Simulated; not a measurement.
Results of a calculation; reference values are marked as such.
Neutral antimony, 51 electrons, occupied as [Kr] 4d10 5s2 5p3 (the NIST ground configuration). Code: a radial shooting solver on a logarithmic mesh with Libxc functionals. Model: Dirac Kohn-Sham, LDA (Slater exchange, Perdew-Wang correlation), spin-unpolarised, spherical densities, point nucleus; open shells fill j = l - 1/2 first.

Radial electron density D(r) = 4 pi r^2 rho(r):

r (bohr),D(r) (e/bohr)
0.001527,3.529
0.002053,5.794
0.002738,9.221
0.003682,14.51
0.00491,21.85
0.006602,31.87
0.008876,43.85
0.01184,55.59
0.01592,64.44
0.0214,66.60
0.02854,62.27
0.03837,57.83
0.05159,63.24
0.06881,77.59
0.09251,84.15
0.1234,71.21
0.1659,59.04
0.223,67.11
0.2975,65.54
0.4,37.63
0.5377,21.79
0.7172,24.91
0.9643,19.92
1.296,9.464
1.729,4.401
2.325,2.601
3.101,1.371
4.169,0.4735
5.605,0.09683
7.475,0.01091
10.05,0.0004923

D(r) has 4 maxima, at r = 0.0201, 0.0882, 0.256, 0.746 bohr, and minima at 0.0393, 0.169, 0.551 bohr, inside which lie 2.03, 11.22, 29.03 electrons.

Cost: the calculation behind this needed 0.17 s (wall time) on one thread (processor not recorded).
